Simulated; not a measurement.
Program: an electronic-structure code. Geometries: PBE0-D4/def2-TZVP. ΔE: electronic, gas phase. CCSD(T)/CBS is the MP2 limit (def2-TZVPP, def2-QZVPP) plus CCSD(T) − MP2 in def2-TZVPP, frozen cores. This one scheme is used for every species. DFT in def2-TZVPP. B3LYP here is the variant with VWN-RPA as its local correlation; programs differ in this. For Ga outer-core shells are correlated without core-valence functions, which leaves a few kJ/mol of doubt a bond. Scalar relativity is left out up to krypton. One conformer a species, not always the lowest.

`[OH][GaH][Cl]` + CH₃SH → `C[S][GaH][Cl]` + H₂O  (ligand exchange at a Ga–O bond)

```json
{"level": "BLYP-D4", "ΔE (kcal/mol)": "-6.7", "difference from CCSD(T)/CBS": "1.1"}
{"level": "B3LYP-D4", "ΔE (kcal/mol)": "-7.0", "difference from CCSD(T)/CBS": "0.8"}
{"level": "BHLYP-D4", "ΔE (kcal/mol)": "-7.3", "difference from CCSD(T)/CBS": "0.5"}
{"level": "PBE-QIDH", "ΔE (kcal/mol)": "-7.2", "difference from CCSD(T)/CBS": "0.6"}
{"level": "revPBE", "ΔE (kcal/mol)": "-6.1", "difference from CCSD(T)/CBS": "1.7"}
{"level": "BLYP", "ΔE (kcal/mol)": "-4.0", "difference from CCSD(T)/CBS": "3.8"}
{"level": "r2SCAN", "ΔE (kcal/mol)": "-6.5", "difference from CCSD(T)/CBS": "1.3"}
{"level": "PBE0", "ΔE (kcal/mol)": "-7.3", "difference from CCSD(T)/CBS": "0.5"}
{"level": "CAM-B3LYP", "ΔE (kcal/mol)": "-3.9", "difference from CCSD(T)/CBS": "3.9"}
{"level": "LC-ωPBE", "ΔE (kcal/mol)": "-5.0", "difference from CCSD(T)/CBS": "2.8"}
{"level": "MP2/def2-SVP", "ΔE (kcal/mol)": "-4.2", "difference from CCSD(T)/CBS": "3.6"}
{"level": "SCS-MP2/def2-TZVPP", "ΔE (kcal/mol)": "-5.1", "difference from CCSD(T)/CBS": "2.7"}
{"level": "MP2/def2-QZVPP", "ΔE (kcal/mol)": "-7.6", "difference from CCSD(T)/CBS": "0.2"}
{"level": "SCS-MP2/def2-QZVPP", "ΔE (kcal/mol)": "-5.9", "difference from CCSD(T)/CBS": "1.9"}
{"level": "HF/CBS(def2)", "ΔE (kcal/mol)": "-3.2", "difference from CCSD(T)/CBS": "4.6"}
{"level": "MP2/CBS(def2)", "ΔE (kcal/mol)": "-8.4", "difference from CCSD(T)/CBS": "-0.6"}
{"level": "CCSD(T)/CBS", "ΔE (kcal/mol)": "-7.8", "difference from CCSD(T)/CBS": "0"}
```

Largest T1 diagnostic among the species: 0.013.

The D4 term adds −2.3 kcal/mol with B3LYP and −1.3 kcal/mol with PBE0; it sums over pairs of atoms, weighted by their polarisabilities, and B3LYP, whose exchange is more repulsive, gets the larger term. At CCSD(T), def2-SVP lies +3.7 kcal/mol from the extrapolated value and def2-TZVPP +1.7 kcal/mol. In def2-TZVPP, CCSD(T) changes the Hartree–Fock value by −2.4 kcal/mol (the triples alone add −0.6 kcal/mol) and MP2 changes it by −3.0 kcal/mol.

CCSD(T)/CBS has its own doubt, a few kJ/mol and more with outer-core shells, so smaller differences from it don't rank the levels.

Wall-clock times of runs on species here (3 to 8 atoms): BLYP-D4/def2-TZVPP single point (4 runs), 0.2 to 2.1 s each; PBE0-D4/def2-TZVPP single point (4 runs), 0.2 to 3.2 s each; B3LYP-D4/def2-TZVPP single point (4 runs), 0.25 to 4.9 s each; PBE0-D4/def2-TZVP relaxation (4 runs), 0.8 to 28 s each; CCSD(T)/def2-TZVPP single point (4 runs), 0.3 s to 1.7 min each; PBE0-D4/def2-TZVP vibrational analysis (4 runs), 0.8 s to 2.1 min each. They ran on 2 to 4 threads of Intel Xeon 6975P-C (where recorded). Some hosts were shared, and the program was a development build.
